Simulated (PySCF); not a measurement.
Ranking problems on computed properties.

Each SMILES stands for a single optimised conformer of the isolated species, non-relativistic unless stated. Electronic properties by PySCF.

Dipoles, sizes and rotational constants follow the conformer. The torsions of the flexible species, by atom-mapped SMILES:
- `[H]/[N:1]=[C:2](\[CH2:3][F:4])[CH2:5][O:6][CH:7]([F:8])[F:9]`: N1–C2–C3–F4 8°, N1–C2–C5–O6 130°, C2–C5–O6–C7 -72°, C5–O6–C7–F8 85°
- `[CH2:1]=[CH:2][c:3]1[cH:4][cH:5][p:6][c:7]([CH3:8])[p:9]1`: C1–C2–C3–C4 7°
- `[CH2:1]=[CH:2][SiH2:3][Si:4]([SiH3:5])([SiH3:6])[SiH2:7][F:8]`: C1–C2–Si3–Si4 89°, C2–Si3–Si4–Si5 60°, Si3–Si4–Si7–F8 -59°
- `[CH3:1][CH:2]([CH3:3])[c:4]1[p:5][cH:6][cH:7][n:8]1[CH3:9]`: C1–C2–C4–P5 -56°
- `[F:1][CH2:2][C@H:3]([SiH3:4])[SiH:5]1[SiH2:6][SiH2:7][SiH2:8]1`: F1–C2–C3–Si4 72°, C2–C3–Si5–Si6 63°
- `[CH3:1][c:2]1[cH:3][c:4]([CH3:5])[p:6]([NH2:7])[c:8]1[CH3:9]`: H–N7–P6–C4 96°, H–N7–P6–C4 -31°
- `[CH3:1][CH:2]([CH3:3])[n:4]1[n:5][n:6][cH:7][c:8]1[C:9]([F:10])([F:11])[F:12]`: C1–C2–N4–N5 79°, C7–C8–C9–F10 -122°
- `[CH3:1][CH2:2][n:3]1[n:4][c:5]([CH3:6])[c:7]([C:8]([F:9])([F:10])[F:11])[n:12]1`: C1–C2–N3–N4 -89°, C5–C7–C8–F9 -62°
- `[CH3:1]/[CH:2]=[CH:3]\[C@H:4]([O:5][CH2:6][F:7])[CH:8]([F:9])[F:10]`: C2–C3–C4–O5 -157°, C3–C4–O5–C6 159°, C4–O5–C6–F7 -68°, C3–C4–C8–F9 74°

The conformers of `CC(C)[C@@H]1C=CC[SiH2]1`, `CC#C[Si@@H]1CC=C(Cl)[C@H]1F` and `C[Si@@H]1[SiH2][SiH2][SiH2][Si@@H]1CF` aren't listed.

(1) Rank by HOMO energy, lowest first (PBE0/pcSseg-1 at GFN2-xTB geometries).
A. `C=C[SiH2][Si]([SiH3])([SiH3])[SiH2]F`
B. `CC(C)[C@@H]1C=CC[SiH2]1`
C. `CC#C[Si@@H]1CC=C(Cl)[C@H]1F`
D. `C=Cc1ccpc(C)p1`
E. `[H]/N=C(/COC(F)F)CF`
F. `C[Si@@H]1[SiH2][SiH2][SiH2][Si@@H]1CF`

(2) Rank by HOMO–LUMO gap, lowest first (PBE0/pcSseg-1 at GFN2-xTB geometries).
A. `C=C[SiH2][Si]([SiH3])([SiH3])[SiH2]F`
B. `C[Si@@H]1[SiH2][SiH2][SiH2][Si@@H]1CF`
C. `FC[C@H]([SiH3])[SiH]1[SiH2][SiH2][SiH2]1`
D. `CC(C)n1nncc1C(F)(F)F`
E. `CC(C)C1=PC=CN1C`
F. `CC(C)[C@@H]1C=CC[SiH2]1`
G. `Cc1cc(C)p(N)c1C`
H. `C=Cc1ccpc(C)p1`

(3) Give the two extremes of that set in kcal/mol.

(4) Rank by dipole moment, highest first (PBE0/pcSseg-1 at GFN2-xTB geometries).
A. `Cc1cc(C)p(N)c1C`
B. `C=C[SiH2][Si]([SiH3])([SiH3])[SiH2]F`
C. `CCn1nc(C)c(C(F)(F)F)n1`
D. `CC(n1nncc1C(F)(F)F)C`
E. `CC(C)c1pccn1C`

(5) By how much do the two ends of that ranking differ?

(6) Rank by smallest rotational constant, lowest first (GFN2-xTB).
A. `CC1=CC(C)=C(C)P1N`
B. `C/C=C\[C@H](OCF)C(F)F`
C. `CC(C)c1pccn1C`
D. `[SiH2](F)[Si]([SiH2]C=C)([SiH3])[SiH3]`

Results:

(1) E (-7.97 eV), A (-7.73 eV), F (-7.61 eV), C (-7.29 eV), B (-7.01 eV), D (-6.68 eV).

(2) H (4.37 eV), G (4.91 eV), E (5.92 eV), C (6.02 eV), B (6.30 eV), A (6.58 eV), D (7.19 eV), F (7.68 eV).

(3) `C=Cc1ccpc(C)p1`: 101 kcal/mol; `CC(C)[C@@H]1C=CC[SiH2]1`: 177 kcal/mol.

(4) E (3.93 D), C (3.18 D), D (2.59 D), B (2.03 D), A (1.62 D).

(5) By 2.31 D, between `CC(C)c1pccn1C` and `Cc1cc(C)p(N)c1C`.

(6) D (0.489 GHz), B (0.731 GHz), A (0.842 GHz), C (0.918 GHz).

Timing: 12 timed runs behind this (PBE0/pcSseg-1 NMR shielding; inputs of 15 to 22 atoms) needed 25 s to 2.5 min of wall time each (median 68 s), on one thread of various AMD EPYC, Arm Neoverse and Intel Xeon processors (where recorded). Some hosts were shared, so the times are rough.
